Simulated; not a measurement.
`BBC(C)=O` + SiH₄ → `BB[SiH3]` + `CC=O`  (formal exchange of groups at a B–C bond)

Calculated with an electronic-structure code (gas phase, PBE0-D4/def2-TZVP geometries, no zero-point term in ΔE). CBS: MP2 limit from def2 TZ/QZ plus the TZ coupled-cluster correction, frozen cores. This one scheme is used for every species. Each species was taken in one conformer, which may not be the lowest.

```tsv
level	ΔE (kcal/mol)
HF/def2-SVP	2.3
CCSD/def2-SVP	2.4
```

**Question.** What does CCSD(T)/CBS give? (An estimate is asked.)

**Answer.** The program gave: +2.1 kcal/mol. The listed levels differ from it by 0.2, 0.3 kcal/mol.

Largest T1 diagnostic among the species: 0.019.

At CCSD(T), def2-SVP lies +1.0 kcal/mol from the extrapolated value and def2-TZVPP +0.1 kcal/mol. Leaving LDA and LC-ωPBE aside and taking each functional with its dispersion term where it has one, the values, not all of them listed here, spread over 3.0 kcal/mol, from PBE0-D4 to BLYP-D4. LDA lies +1.2 kcal/mol from PBE without D4. From r2SCAN to r2SCAN0 (25 % exact exchange), in def2-TZVPP and without D4, ΔE moves by −1.3 kcal/mol.

CCSD(T)/CBS has its own doubt, a few kJ/mol and more with outer-core shells, so smaller differences from it don't rank the levels.

Wall times of runs on species here (5 to 11 atoms): CCSD(T)/def2-SVP single point (4 runs), 0.15 to 7.5 s each; PBE0-D4/def2-TZVP vibrational analysis (4 runs), 9 s to 3.7 min each. They ran on 2 to 4 threads of Arm Neoverse V1 or Intel Xeon Platinum 8581C (where recorded). Some hosts were shared, so the times are rough. The program was a development build.
